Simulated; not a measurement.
Reaction (ligand exchange at the Si–O bond): `[SiH3][O][Zn][O][SiH3]` + `[NH2][Mg][OH]` → `[NH2][Mg][O][SiH3]` + `[OH][Zn][O][SiH3]`

Program: an electronic-structure code. Geometries: PBE0-D4/def2-TZVP. ΔE: electronic, gas phase. CCSD(T)/CBS adds triple-zeta CCSD(T) − MP2 to the extrapolated MP2 energy (def2 sets, frozen cores). DFT in def2-TZVPP. For Mg outer-core shells are correlated without core-valence functions, which leaves a few kJ/mol of doubt a bond. Scalar relativity is left out up to krypton. One conformer a species, not always the lowest.

`[SiH3][O][Zn][O][SiH3]`:

```xyz
11

Si   -0.554   -2.302   -1.986
O     0.400   -1.056   -1.562
Zn    0.667    0.125   -0.298
O     1.067    1.331    0.906
Si    0.404    2.274    2.053
H    -0.399   -3.448   -1.045
H    -0.183   -2.752   -3.353
H    -1.993   -1.911   -1.986
H    -0.318    1.463    3.074
H     1.481    3.042    2.729
H    -0.574    3.235    1.467
```

`[NH2][Mg][OH]`:

```xyz
6

N    -1.259    0.762   -0.138
Mg    0.362   -0.175    0.047
O     1.921   -0.992    0.237
H    -1.932    0.944    0.591
H    -1.612    1.188   -0.982
H     2.520   -1.727    0.245
```

`[NH2][Mg][O][SiH3]`:

Cartesian coordinates in Å:
```
N -1.719 1.787 1.712
Mg -0.650 0.671 0.646
O 0.372 -0.394 -0.373
Si 1.294 -1.345 -1.288
H -2.509 2.331 1.402
H -1.610 1.953 2.700
H 2.688 -1.429 -0.760
H 0.756 -2.736 -1.349
H 1.379 -0.838 -2.691
```

`[OH][Zn][O][SiH3]`:

```xyz
8

O    -0.865   -1.039    2.962
Zn   -0.250   -0.713    1.344
O     0.347   -0.563   -0.299
Si    0.362    0.426   -1.586
H    -0.709   -0.345    3.605
H     1.050   -0.251   -2.717
H    -1.019    0.787   -2.019
H     1.084    1.698   -1.289
```

```csv
level,ΔE (kJ/mol)
r2SCANh-D4,-18.1
BHLYP-D4,-13.5
r2SCAN0,-17.0
LC-ωPBE,-15.4
```

**Question.** What does CCSD(T)/CBS give? (An estimate is asked.)

**Answer.** The program gave: -18.5 kJ/mol. The listed levels differ from it by 0.4, 5.0, 1.5, 3.1 kJ/mol.

Largest T1 diagnostic among the species: 0.016.

In def2-TZVPP, CCSD(T) changes the Hartree–Fock value by −5.5 kJ/mol (the triples alone add −1.0 kJ/mol) and MP2 by −4.9 kJ/mol. Leaving LDA and LC-ωPBE aside and taking each functional with its dispersion term where it has one, the values, not all of them listed here, spread over 8.4 kJ/mol, from B97M-V to BHLYP-D4.

Wall-clock times of runs on species here (6 to 11 atoms): PBE0-D4/def2-TZVPP single point (4 runs), 0.6 to 4.8 s each on 2 to 4 threads, plus one NVIDIA H100 GPU for one of the runs; r2SCANh-D4/def2-TZVPP single point (4 runs), 0.9 to 6 s each on 2 to 4 threads, plus one NVIDIA H100 GPU for one of the runs; PBE0-D4/def2-TZVP relaxation (4 runs), 4.9 to 67 s each on 2 to 4 threads, plus one NVIDIA H100 GPU for one of the runs; PBE0-D4/def2-TZVP vibrational analysis (4 runs), 16 s to 2.7 min each on 2 to 4 threads, plus one NVIDIA H100 GPU for one of the runs. They ran on AMD EPYC 7R13 or Arm Neoverse V2 (where recorded). Some hosts and some GPUs were shared with other jobs. The program was a development build.
